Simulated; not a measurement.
Reaction (ligand exchange at the Si–C bond): `OC(O)(O)[SiH2]F` + `C[SiH2]N` → `C[SiH2]N[SiH2]F` + `OC(O)O`

Program: an electronic-structure code. Geometries: PBE0-D4/def2-TZVP. ΔE: electronic, gas phase. CCSD(T)/CBS adds triple-zeta CCSD(T) − MP2 to the extrapolated MP2 energy (def2 sets, frozen cores). DFT in def2-TZVPP. B3LYP here is the variant with VWN-RPA as its local correlation; programs differ in this. Each species was taken in one conformer, which may not be the lowest.

```
             level  ΔE (kJ/mol)  difference from CCSD(T)/CBS
            PBE-D4        -99.0                         13.6
         r2SCAN-D4       -107.9                          4.7
           ωB97X-V       -108.8                          3.8
               PBE        -99.2                         13.4
            r2SCAN       -107.8                          4.8
              PBE0       -108.3                          4.3
             B3LYP       -108.8                          3.8
SCS-MP2/def2-TZVPP       -118.0                         -5.4
      HF/CBS(def2)       -129.6                        -17.0
     MP2/CBS(def2)       -115.6                         -3.0
       CCSD(T)/CBS       -112.6                            0
```

Largest T1 diagnostic among the species: 0.012.

From PBE to PBE0 (25 % exact exchange), in def2-TZVPP and without D4, ΔE moves by −9.0 kJ/mol. In def2-TZVPP, CCSD(T) changes the Hartree–Fock value by +13.8 kJ/mol (the triples alone add +2.4 kJ/mol) and MP2 changes it by +10.9 kJ/mol.

CCSD(T)/CBS has its own doubt, a few kJ/mol and more with outer-core shells, so smaller differences from it don't rank the levels.

Wall-clock times of runs on species here (8 to 13 atoms): PBE-D4/def2-TZVPP single point (4 runs), 1.8 to 3.3 s each; r2SCAN-D4/def2-TZVPP single point (4 runs), 3.2 to 6.5 s each; PBE0-D4/def2-TZVP relaxation (4 runs), 13 to 47 s each; CCSD(T)/def2-TZVPP single point (4 runs), 45 s to 4.8 min each. They ran on 2 to 4 threads of various Arm Neoverse and Intel Xeon processors (where recorded). Some hosts were shared, and the program was a development build.
